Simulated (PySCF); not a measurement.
[Nb(CO)6]-, C₆NbO₆ (charge -1 and singlet state).
SMILES: `[O+]#[C-]->[Nb-](<-[C-]#[O+])(<-[C-]#[O+])(<-[C-]#[O+])(<-[C-]#[O+])<-[C-]#[O+]`

The closed-shell ground state was solved at several levels (PySCF, density fitting, gas phase). Isolated species at its PBE0-D3(BJ)/def2-SVP geometry, gas phase. Atoms past krypton carry effective core potentials; spin–orbit coupling is left out. The geometry's basis has no diffuse functions, a weakness for an anion. No diffuse functions stand in pcSseg-1 (def2-TZVP on Nb), which bears on an anion's orbital energies.

```csv
level,basis functions,HOMO (eV),LUMO (eV),gap (eV)
PBE0/pcSseg-1 (def2-TZVP on Nb),244,-1.76,2.51,4.27
B3LYP/def2-SVPD,292,-1.69,2.17,3.86
```

Task: What might B3LYP/pcSseg-1 (def2-TZVP on Nb) (244 basis functions) give for the same quantities?

Result: HOMO -1.57 eV, LUMO 2.33 eV, gap 3.90 eV.

Task: Over all these levels, which gives the widest orbital gap and which the narrowest?

Result: PBE0/pcSseg-1 (def2-TZVP on Nb) (global hybrid, 25 % exact exchange) has the widest, 4.27 eV, and B3LYP/def2-SVPD (global hybrid, 20 % exact exchange) the narrowest, 3.86 eV. Functional and basis both differ between the two, so the spread mixes both effects.

Wall time of the runs with 13 atoms in the input: B3LYP/pcSseg-1 Nb:def2-TZVP NMR shielding, 92 s; PBE0/pcSseg-1 Nb:def2-TZVP NMR shielding, 2.3 min; TDDFT B3LYP/def2-SVPD, 3.3 min. They ran on one thread of AMD EPYC. The times give a sense of scale, and aren't a controlled comparison. The hosts were shared, so the times are rough.
